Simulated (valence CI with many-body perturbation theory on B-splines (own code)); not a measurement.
The numbers below are computed, except where a source is named.
**A CI+MBPT run for Cf LXXVI**

Method: valence CI with perturbative core correlation (CI+MBPT): five valence electrons over a frozen Dirac-Fock core [Ar], radial functions for each j: 5 s, 5 p, 4 d, 4 f, with the one-electron correlation potential Σ1 (screened to all orders), the two-electron term Σ2, the three-electron term Σ3, Breit, model QED; selected single and double excitations, second order for the rest, scaled by the run's own slope (own B-spline code, finite nucleus).

Command, and the settings that its task file holds:

```sh
python run_cv.py task.json out
```

```
atom Cf  Z=98  mass_number=251  rms_radius_fm=5.8435
core [Ar]
valence 3d5
avg = 1
basis = S
breit = 1
cap = 20000
capref = 1200
cscale = 1
de = 0.0
dress = 0
eps = 2e-08
extrap = 1
h = 0.27
hh = 1
l2 = 3
lcore = 6
maxit = 60
n2 = 5
natural = 1
nlev = 30
nno = [2, 2, 2, 2, 0]
nroot = 26
nsp = [3, 3, 2, 2, 0]
pt2 = 1
qed = 1
rpa = 1
s1 = 1
s2 = 1
s3 = 1
screen = 1
tol = 2e-05
whole = 1
```

It took 14 s on 1 thread of Arm Neoverse V2, on a shared host.

Log. The first blocks belong to the next ion, which gives the ionisation energy. Fields: 2J, parity (1 odd), roots, reference size, generating configurations, candidates as configurations/state functions, variational space P, stored matrix elements, Davidson steps; e2 is the range of second-order energies in hartree. The first line gives the box (bohr), its intervals, the orbitals and the steps of their self-consistent field. Window is the range of levels sought, series limit the energy at which the first omitted orbital would enter, core excitation an estimate of the first excitation out of the core, left out the lowest levels not solved, and shifts from estimates the range by which levels moved from their first estimate, all in cm⁻¹.

```
rmax 1.5 intervals 54 orbitals 31 references ['3d5', '3d4 4s', '3d4 4p'] scf 3 t 0.6
2J=0 par=0 roots 2 ref 17 generators 3 cand 703/1246 P 605/1092 nnz 0 it 0
2J=0 par=0 roots 2 ref 17 generators 4 cand 111/171 P 661/1191 nnz 0 it 0
   second order: generators 4 cand 55/72 e2 -0.00000 -0.00000
reference levels 556, estimated 15, window 2961745 1/cm; series limit 50693055, core excitation 3702182
2J=5 par=0 roots 4 ref 81 generators 4 cand 791/8686 P 312/3981 nnz 4.1e+06 it 5
2J=5 par=0 roots 4 ref 81 generators 5 cand 678/7267 P 906/10629 nnz 2.4e+07 it 5
   second order: generators 6 cand 558/11773 e2 -0.00001 -0.00000
2J=11 par=0 roots 2 ref 35 generators 2 cand 634/4729 P 375/3978 nnz 4.4e+06 it 4
2J=11 par=0 roots 2 ref 35 generators 3 cand 464/3275 P 745/6825 nnz 1.1e+07 it 5
   second order: generators 3 cand 94/428 e2 -0.00000 -0.00000
2J=7 par=0 roots 3 ref 72 generators 2 cand 814/8686 P 252/3986 nnz 4.4e+06 it 4
2J=7 par=0 roots 3 ref 72 generators 3 cand 703/7257 P 831/10386 nnz 2.4e+07 it 5
   second order: generators 3 cand 124/857 e2 -0.00001 -0.00000
2J=3 par=0 roots 2 ref 67 generators 2 cand 719/6612 P 408/3999 nnz 4e+06 it 4
2J=3 par=0 roots 2 ref 67 generators 3 cand 590/5165 P 722/7488 nnz 1.3e+07 it 5
   second order: generators 4 cand 750/12806 e2 -0.00002 -0.00001
2J=9 par=0 roots 2 ref 56 generators 3 cand 757/7161 P 265/3996 nnz 4.5e+06 it 4
2J=9 par=0 roots 2 ref 56 generators 3 cand 652/5694 P 749/8922 nnz 1.8e+07 it 5
   second order: generators 3 cand 168/768 e2 -0.00001 -0.00000
2J=1 par=0 roots 1 ref 39 generators 2 cand 525/2630 P 612/3754 nnz 3.5e+06 it 4
2J=1 par=0 roots 1 ref 39 generators 2 cand 348/1408 P 712/4261 nnz 4.3e+06 it 3
   second order: generators 2 cand 248/901 e2 -0.00001 -0.00001
left out: unestimated 4332271, estimated 4268450, shifts from estimates -483 to 283
operators 0.7
```

The Davidson iterations converged.

No measured spectrum was set against this ion. As an estimate, large intervals hold to a few tenths of a per cent, small ones and those within an open d or f shell to about a per cent. The list stops below the first excitations out of the core. Only levels of the ground parity were solved; by the run's estimate the other parity begins above the list, which can be wrong where configurations are misplaced.

```yaml
Valence_energy: -1889.844 hartree
Ionisation_energy: "9663.2 eV (NIST: 9660 ± 100 eV (theoretical))"
Reference_configurations_for_the_orbitals: 3d5, 3d4 4s, 3d4 4p
Radial_orbitals: 31
Box_radius: 1.508 bohr
Largest_variational_space: 10629
Lowest_levels: (3d3/2^4 3d5/2) J=5/2 0, (3d3/2^3 3d5/2^2) J=5/2 [a] 2015100, (3d3/2^3 3d5/2^2) J=11/2 2131000, (3d3/2^3 3d5/2^2) J=7/2 [a] 2133100, (3d3/2^3 3d5/2^2) J=3/2 [a] 2168200, (3d3/2^3 3d5/2^2) J=9/2 2212800, (3d3/2^3 3d5/2^2) J=5/2 [b] 2269500, (3d3/2^3 3d5/2^2) J=7/2 [b] 2314200, (3d3/2^3 3d5/2^2) J=1/2 2343300, (3d3/2^3 3d5/2^2) J=3/2 [b] 2556200 cm⁻¹
```

Levels are named by their leading jj configuration (3d3/2^4 stands for four electrons in 3d with j = 3/2), which in mixed levels can hold well under half, so a name can repeat and another be missing. Letters in brackets count levels of one name in rising energy.
